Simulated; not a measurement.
Results of a calculation; reference values are marked as such.
Species: K. Configuration: [Ne] 3s2 3p5 4s1 3d1 (not the ground configuration). Level of theory: Dirac Kohn-Sham, PBE, spin-unpolarised, spherical densities, finite nucleus; open shells fill j = l - 1/2 first; Fermi nuclear charge, rms radius 3.4349 fm (a radial shooting solver on a logarithmic mesh with Libxc functionals).

Normalised radial functions P(r) = r R(r) (large component), r in bohr:

```
   r/bohr * 3p1/2 (the largest magnitude, 0.895, reaches the edge; | marks zero)
 0.006883                             *
 0.009035                             *
  0.01186                             *
  0.01569                             *
   0.0206                             |*
  0.02703                             |*
  0.03548                             | *
  0.04695                             |  *
  0.06163                             |    *
  0.08089                             |      *
   0.1062                             |        *
   0.1405                             |           *
   0.1844                             |            *
    0.242                             |            *
   0.3177                             |         *
   0.4203                             | *
   0.5517                     *       |
   0.7242          *                  |
   0.9506   *                         |
    1.258  *                          |
    1.651       *                     |
    2.167               *             |
    2.844                      *      |
    3.763                           * |
     4.94                            *|
    6.484                             *
    8.511                             *
    11.26                             *
    14.78                             *
```

3p1/2: eigenvalue -22.955 eV, 1 radial node at r = 0.448 bohr, <r> = 1.39 bohr, 90 % of the charge inside 2.15 bohr.

Time and hardware: the run behind this needed 0.13 s on one thread (processor not recorded).
